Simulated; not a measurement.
Values are calculated unless marked as measured or tabulated.
All-electron atom: Cs IV in [Kr] 4d10 5s2 5p4. Level of theory: scalar-relativistic Kohn-Sham, B86b exchange with PBE correlation, spin-polarised, spherical densities, finite nucleus; open shells are filled with parallel spins first (spin-orbit coupling, left out, can overturn this in heavy ions); Fermi nuclear charge, rms radius 4.8041 fm (a radial shooting solver on a logarithmic mesh with Libxc functionals).

Local quantities along the radius. ELF = 1/(1 + alpha^2) is the electron localisation function; alpha = (tau - tau_W)/tau_unif compares the Pauli kinetic energy density with that of the uniform gas (summed over spins); 4 pi r^2 rho is in e/bohr. tau is taken from the large components.

r (bohr)	ELF	alpha	4 pi r^2 rho
0.0009123	0.999	0.02371	1.922
0.001227	0.999	0.02371	3.194
0.001662	0.999	0.02439	5.312
0.002235	0.999	0.02594	8.576
0.003029	0.999	0.02885	13.71
0.004072	0.999	0.03373	21.01
0.005475	0.998	0.04206	30.96
0.007421	0.997	0.05750	43.63
0.009977	0.993	0.08672	56.77
0.01352	0.978	0.1515	67.69
0.01818	0.916	0.3023	71.87
0.02444	0.692	0.6666	68.45
0.03312	0.373	1.296	63.00
0.04453	0.354	1.351	66.95
0.06036	0.614	0.7929	83.32
0.08115	0.751	0.5762	93.60
0.1091	0.582	0.8476	81.67
0.1479	0.326	1.439	67.30
0.1988	0.568	0.8723	75.88
0.2694	0.762	0.5588	73.79
0.3622	0.445	1.117	41.64
0.487	0.245	1.754	26.83
0.66	0.744	0.5873	31.45
0.8874	0.659	0.7195	21.48
1.203	0.291	1.562	9.333
1.617	0.536	0.9295	5.615
2.174	0.785	0.5235	2.987
2.946	0.514	0.9728	0.7178
3.961	0.057	4.083	0.06714
5.368	0.001	42.13	0.001603

On this mesh the ELF has minima near r = 0.038, 0.15, 0.42, 1.2 bohr, which separate the shells, and maxima near 0.081 (0.75), 0.27 (0.76), 0.76 (0.76), 2.2 (0.78).

Run time: the calculation behind this took 0.3 s of wall time on one thread (processor not recorded).
